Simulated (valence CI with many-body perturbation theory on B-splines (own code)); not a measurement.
## Fr55+: E2, M1 decay

Method: relativistic CI+MBPT: four valence electrons over a frozen Dirac-Fock core [Ar] 3d10, radial functions for each j: 11 s, 11 p, 10 d, 8 f, 5 g, 2 h, with the one-electron correlation potential Σ1, the two-electron term Σ2, the three-electron term Σ3, Breit, model QED; selected CI, second order for the rest, scaled by the run's own slope (own B-spline code, finite nucleus).

The last digits are not significant, and no measured levels were compared; by estimate large intervals hold to a few tenths of a per cent, small ones and those within an open d or f shell to about a per cent. Among the levels kept, up to 430 cm⁻¹ of a level comes from second order outside the variational space, and about a tenth of that is noise between levels of different J, which matters for small intervals.

Lines 1 to 11 of 11 in falling wavelength, among levels below 9004.0 × 10³ cm⁻¹, chosen from the decays that carry over 1 % of a level's rate. Wavelengths and rates use the calculated energies. Electric multipoles are in the length gauge with retardation, E1 and E2 with the static RPA response of the core. M1 uses the relativistic operator with retardation. Weak lines are less certain than strong ones. Lines between different terms over intervals too small for the method are left out, as are lines whose strength nearly cancels.

Levels are named by their leading jj configuration (3d3/2^4 stands for four electrons in 3d with j = 3/2), which in mixed levels can hold well under half, so a name can repeat and another be missing.

| λ vac (nm) | Upper | Lower | Type | A (s⁻¹) | Branch % |
| --- | --- | --- | --- | --- | --- |
| 5.676 | (4s^2 4p3/2 4d5/2) J=4 | (4s^2 4p1/2 4d5/2) J=3 | M1 | 5.40e+07 | 51.9 |
| 5.676 | (4s^2 4p3/2 4d5/2) J=4 | (4s^2 4p1/2 4d5/2) J=3 | E2 | 1.77e+06 | 1.7 |
| 5.645 | (4s^2 4p3/2 4d5/2) J=4 | (4s^2 4p1/2 4d5/2) J=2 | E2 | 3.00e+06 | 2.9 |
| 5.530 | (4s^2 4p1/2 4p3/2) J=1 | (4s^2 4p1/2^2) J=0 | M1 | 6.98e+07 | 100.0 |
| 5.430 | (4s^2 4p3/2^2) J=2 | (4s^2 4p1/2 4p3/2) J=2 | M1 | 5.49e+07 | 24.5 |
| 5.430 | (4s^2 4p3/2^2) J=2 | (4s^2 4p1/2 4p3/2) J=2 | E2 | 8.46e+06 | 3.8 |
| 5.401 | (4s^2 4p1/2 4p3/2) J=2 | (4s^2 4p1/2^2) J=0 | E2 | 4.70e+06 | 100.0 |
| 5.305 | (4s^2 4p3/2^2) J=2 | (4s^2 4p1/2 4p3/2) J=1 | M1 | 5.60e+07 | 25.0 |
| 5.305 | (4s^2 4p3/2^2) J=2 | (4s^2 4p1/2 4p3/2) J=1 | E2 | 3.88e+06 | 1.7 |
| 5.167 | (4s^2 4p3/2^2) J=0 | (4s^2 4p1/2 4p3/2) J=2 | E2 | 1.48e+07 | 6.2 |
| 5.054 | (4s^2 4p3/2^2) J=0 | (4s^2 4p1/2 4p3/2) J=1 | M1 | 1.25e+08 | 51.9 |

The run behind this took 2.5 min (wall time) on one thread of Arm Neoverse V1. The host was shared with other jobs, which can slow a run.
